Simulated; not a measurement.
These are the program with PBE0-D3(BJ)/def2-SVP values and carry that method's errors. Isolated molecules, 0 K electronic values unless said otherwise. One relaxed conformer stands for a flexible species; it need not be the lowest.  In the def2 sets, heavy atoms carry core potentials.

Reference species (SMILES): `C[N](C)[Sn]([N](C)C)([N](C)C)[CH3]` (neutral, multiplicity 1).

```json
{
 "HOMO": "-5.61 eV",
 "adiabatic ionisation energy (no zero-point term)": "6.66 eV",
 "hole reorganisation energy (four-point)": "0.982 eV",
 "HOMO–LUMO gap": "6.12 eV"
}
```

After one change: the HOMO decreases by 0.13 eV; the adiabatic ionisation energy (no zero-point term) rises by 0.22 eV; the hole reorganisation energy (four-point) goes up by 0.123 eV; the HOMO–LUMO gap falls by 0.16 eV.

Name the change that produced these shifts. The new species is one of these.
A. `C[N](C)[Sn]([CH2]C(F)(F)F)([N](C)C)[N](C)C`
B. `C=C[CH2][Sn]([N](C)C)([N](C)C)[N](C)C`
C. `C[N](C)[Sn]([N](C)C)([N](C)C)[C](F)(F)F`
D. `C[N](C)[Sn]([CH2]c1ccccc1)([N](C)C)[N](C)C`

A, `C[N](C)[Sn]([CH2]C(F)(F)F)([N](C)C)[N](C)C`
